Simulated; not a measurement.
Reactions of CH7BSSi (`[SiH3]CBS`).

Isolated molecules relaxed with PBE0-D4/def2-TZVP; ΔE leaves out vibrations. CCSD(T)/CBS adds triple-zeta CCSD(T) − MP2 to the extrapolated MP2 energy (def2 sets, frozen cores). This one scheme is used for every species. For As outer-core shells are correlated without core-valence functions, which leaves a few kJ/mol of doubt a bond. Scalar relativity is left out up to krypton. One conformer a species, not always the lowest.

**Question.** Order these by ΔE at CCSD(T)/CBS, lowest first. (Best estimate.)
A. `[SiH3]CBS` + arsine → `[SiH3]CB[AsH2]` + H₂S
B. `[SiH3]CBS` → `BC[SiH2]S`
C. `[SiH3]CBS` + `O[BH][AlH2]` → `[AlH2][BH]O[SiH3]` + `CBS`
D. `[SiH3]CBS` + H₂ → `BC[SiH3]` + H₂S
E. `[SiH3]CBS` + `NB(N)O` → `NB(N)O[SiH3]` + `CBS`
F. `[SiH3]CBS` + `BC` → `BCBS` + `C[SiH3]`
G. `[SiH3]CBS` + `C=C(S)Cl` → `C=C(Cl)S[SiH3]` + `CBS`

**Answer.** E (-20.6 kcal/mol), C (-17.2 kcal/mol), G (-11.1 kcal/mol), F (-0.4 kcal/mol), B (+8.8 kcal/mol), A (+16.2 kcal/mol), D (+18.3 kcal/mol).

Largest T1 diagnostic: 0.014, for `O[BH][AlH2]`.

Wall-clock times of runs on species here: PBE0-D4/def2-TZVP vibrational analysis (16 runs), 0.15 s to 5.5 min each. They ran on 2 to 4 threads of various AMD EPYC, Arm Neoverse and Intel Xeon processors (where recorded). Some shared hosts; development build.
